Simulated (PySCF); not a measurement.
# Orbital energies, ionisation energy and electron affinity

Species: C₇H₁₂BNO.
SMILES with atom numbers: `[CH3:1][O:2][CH2:3][BH2-:4][n+:5]1[cH:6][cH:7][cH:8][cH:9][cH:10]1` (hydrogens: H11, H12, H13 on C1; H14, H15 on C3; H16, H17 on B4; H18 on C6; H19 on C7; H20 on C8; H21 on C9; H22 on C10)

Structure used (PBE0-D3(BJ)/def2-SVP), in Å, numbered top down from 1:
```
atom  x, y, z in Å
C1     2.9893    1.0963   -0.3246
O2     1.9004    0.5681    0.3543
C3     1.7465   -0.8304    0.2010
B4     0.4384   -1.3562    0.9880
N5    -0.8175   -0.5644    0.3839
C6    -0.9381    0.7483    0.6367
C7    -1.9705    1.5001    0.0946
C8    -2.9063    0.8755   -0.7265
C9    -2.7704   -0.4865   -0.9821
C10   -1.7087   -1.1724   -0.4092
H11    3.9493    0.6668    0.0284
H12    3.0144    2.1837   -0.1534
H13    2.9284    0.9158   -1.4182
H14    2.6401   -1.3592    0.5944
H15    1.7003   -1.0726   -0.8851
H16    0.4677   -1.0710    2.1801
H17    0.2305   -2.5478    0.7871
H18   -0.1622    1.1703    1.2752
H19   -2.0354    2.5649    0.3231
H20   -3.7328    1.4433   -1.1600
H21   -3.4778   -1.0218   -1.6171
H22   -1.5402   -2.2389   -0.5659
```

Level: wB97X-D/def2-SVPD (PySCF). Frontier orbitals with their largest atomic shares (Löwdin; up to four atoms above 4 %):

| orbital | ε (eV) | main atoms |
| --- | --- | --- |
| HOMO−3 | -10.23 | C6 19 %, C9 19 %, C7 16 %, C10 16 % |
| HOMO−2 | -9.59 | B4 36 %, H17 23 %, H16 13 %, C3 8 % |
| HOMO−1 | -9.07 | C3 25 %, B4 25 %, H16 12 %, O2 10 % |
| HOMO | -8.73 | ? |
| LUMO | -0.17 | C8 24 %, N5 21 %, C10 12 %, C6 11 % |
| LUMO+1 | 0.54 | C9 19 %, C6 18 %, C7 18 %, C10 18 % |
| LUMO+2 | 1.98 | C8 17 %, C9 16 %, C7 12 %, H20 10 % |

Task: What vertical ionisation energy does ΔSCF give, and how far is −ε(HOMO) from it?

Result: ΔSCF: 8.93 eV (862 kJ/mol; threshold wavelength 139 nm); ⟨S²⟩ of the doublet left behind is 0.755, against 0.75 for a pure doublet. −ε(HOMO) is 8.73 eV, 0.20 eV below it. For the exact functional −ε(HOMO) would equal the first vertical ionisation energy; wB97X-D (range-separated hybrid) comes within 0.20 eV of that here.

Task: On which atoms does the HOMO lie?

Result: O2 (ether oxygen) 54 %, C3 (sp3 carbon bound to oxygen) 12 %, C1 (methoxy carbon) 8 %, H15 (methylene hydrogen) 6 %. The HOMO−1 lies 0.34 eV lower.

Task: And the vertical electron affinity, the fundamental gap, Mulliken's electronegativity and the hardness (with the factor ½)?

Result: EA = 0.14 eV by ΔSCF (−ε(LUMO) = 0.17 eV). IE − EA = 8.79 eV against an orbital gap of 8.56 eV; (IE + EA)/2 = 4.54 eV; (IE − EA)/2 = 4.39 eV. Parr's electrophilicity index (IE + EA)²/[8(IE − EA)] is 1.17 eV.

Task: What total energies stand behind the ΔSCF value?

Result: E(N) = -428.34656 Eh and E(N − 1) = -428.01830 Eh at the same geometry, 0.32826 Eh apart. With one more electron, E(N + 1) = -428.35179 Eh.

Task: Shift the occupied levels rigidly so that −ε(HOMO) equals the ΔSCF value. What binding energies result?

Result: The shift is +0.20 eV: HOMO 8.93, HOMO−1 9.27, HOMO−2 9.79, HOMO−3 10.43 eV. A rigid shift is only a rough guide to the deeper ionisations.

Task: What kinetic energy would electrons from this vertical process carry with 118.2 nm light (10.49 eV)?

Result: 10.49 − 8.93 = 1.56 eV.

Task: How many of the 10 lowest singlet excitations (vertical TDDFT, same level) lie below the ionisation energy?

Result: All 10; they run from 4.99 to 7.08 eV.

Isolated species at its PBE0-D3(BJ)/def2-SVP geometry (one conformer only).

wB97X-D is run here without its empirical dispersion term; that term would change no orbital, density or response property at a fixed geometry.

Timing: the TDDFT wB97X-D/def2-SVPD run behind this (22 atoms in its input) took 12 min on one thread of Arm Neoverse V2, with a peak memory of 1.5 GiB. The host was shared, so the time is rough.
